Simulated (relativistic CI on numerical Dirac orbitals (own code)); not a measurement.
**Rg73+: sensitivity of the levels to the model**

Base calculation: Dirac-Coulomb-Breit CI, orbitals from a KLI potential per configuration, a model potential for QED, unscaled Slater integrals.

Configurations in the expansion (outside the closed core [Ar] 3d10): 4s2.4p6.4d2, 4s2.4p6.4d.4f, 4s2.4p5.4d3, 4s2.4p5.4d2.4f, 4s.4p6.4d3, 4s.4p6.4d2.4f, 4s2.4p6.4f.5s, 4s2.4p6.4d.5s, 4s2.4p6.4d.5p, 4s2.4p6.4f2, 4s2.4p5.4f3, 4s.4p6.4f3, 4s2.4p6.4f.5p, 4s2.4p5.4f2.5p, 4s.4p6.4f2.5p. Double excitations out of closed p, d and f shells are left out; levels of such configurations are missing from the list, as are those of other unlisted configurations, and high levels can miss mixing partners.

Variants: (1) valence Slater integrals scaled by 0.9; (2) configuration mixing switched off; (3) Breit term removed. Shifts of the energy above 4s2.4p6.4d2 3F_2, in eV, for the lowest level and the first level of each name with at least 55 % of one term (blank where a level changes its place among those of its configuration and J or its character, or is not in the variant):

```json
{"Level": "4s2.4p6.4d2 3F_2", "Base": "0.000", "Δ(1)": "0.000", "Δ(2)": "0.000", "Δ(3)": "0.000"}
{"Level": "4s2.4p6.4d2 3P_0", "Base": "16.872", "Δ(1)": "-1.586", "Δ(2)": "+0.249", "Δ(3)": "-0.436"}
{"Level": "4s2.4p6.4d2 3F_3", "Base": "152.245", "Δ(1)": "+0.266", "Δ(2)": "+0.014", "Δ(3)": "+2.399"}
{"Level": "4s2.4p6.4d2 1G_4", "Base": "162.337", "Δ(1)": "-0.739", "Δ(2)": "+0.256", "Δ(3)": "+2.742"}
{"Level": "4s2.4p6.4d2 3P_1", "Base": "162.337", "Δ(1)": "-0.664", "Δ(2)": "+0.378", "Δ(3)": "+1.963"}
{"Level": "4s2.4p6.4d2 3F_4", "Base": "310.157", "Δ(1)": "-0.025", "Δ(2)": "+0.138", "Δ(3)": "+4.856"}
{"Level": "4s2.4p6.4d2 1S_0", "Base": "333.195", "Δ(1)": "-2.294", "Δ(2)": "-0.199", "Δ(3)": "+4.041"}
{"Level": "4s2.4p6.4d.4f 3H°_4", "Base": "505.508", "Δ(1)": "+0.536", "Δ(2)": "-2.944", "Δ(3)": "+3.992"}
{"Level": "4s2.4p6.4d.4f 3H°_5", "Base": "568.677", "Δ(1)": "-0.378", "Δ(2)": "+0.136", "Δ(3)": "+5.749"}
{"Level": "4s2.4p5.4d3 3I°_7", "Base": "617.722", "Δ(1)": "+0.386", "Δ(2)": "-3.132", "Δ(3)": "+7.283"}
```

At this charge energies of transitions that change n are usually good to better than 1 %, and those within a shell (Δn = 0) to a few per cent.

Ionisation energy from the two ground configurations alone: base 5646.01 eV; Breit term removed 5652.52 eV.

LS names give the leading component of a level, which can be under half, so a name can repeat, a term be missing and a line seem to break the LS rules.

Timing: 4 timed runs behind this took 1.5 to 2.2 s of wall time each, on one thread of Arm Neoverse N1. The hosts were shared with other jobs.
